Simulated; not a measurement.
Isolated molecules relaxed with PBE0-D4/def2-TZVP; ΔE leaves out vibrations. CBS: MP2 limit from def2 TZ/QZ plus the TZ coupled-cluster correction, frozen cores. This one scheme is used for every species. DFT in def2-TZVPP. B3LYP here is the variant with VWN-RPA as its local correlation; programs differ in this. Elements past krypton have def2 core potentials. For Sb outer-core shells are correlated without core-valence functions, which leaves a few kJ/mol of doubt a bond. Each species was taken in one conformer, which may not be the lowest.

Consider the ligand exchange at the Sb–C bond: `N[CH]([SiH3])[SbH2]` + `C=N` → `C=[N][SbH2]` + `NC[SiH3]`.

| level | ΔE (kcal/mol) |
| --- | --- |
| ωB97M-V | -1.3 |
| PBE | -2.3 |
| B3LYP | -4.3 |
| MP2/def2-TZVPP | 0.1 |

(1) What does CCSD(T)/CBS give? (An estimate is asked.)

Largest T1 diagnostic among the species: 0.015.

Answers

(1) The calculation gave: -0.1 kcal/mol. The listed levels differ from it by -1.2, -2.2, -4.2, 0.2 kcal/mol.

The D4 term adds +2.0 kcal/mol with B3LYP and +1.1 kcal/mol with PBE0; it sums over pairs of atoms, weighted by their polarisabilities, and B3LYP, whose exchange is more repulsive, gets the larger term. In def2-TZVPP, CCSD(T) changes the Hartree–Fock value by +4.7 kcal/mol (the triples alone add +0.5 kcal/mol) and MP2 changes it by +5.1 kcal/mol.

CCSD(T)/CBS has its own doubt, a few kJ/mol and more with outer-core shells, so smaller differences from it don't rank the levels.

Wall times of runs on species here (5 to 12 atoms): PBE0-D4/def2-TZVPP single point (4 runs), 0.8 to 2.8 s each on 2 to 4 threads; PBE0-D4/def2-TZVP vibrational analysis (3 runs), 11 to 81 s each on 2 threads. They ran on Arm Neoverse V1 or Arm Neoverse V2 (where recorded). Some hosts were shared with other jobs. The program was a development build.
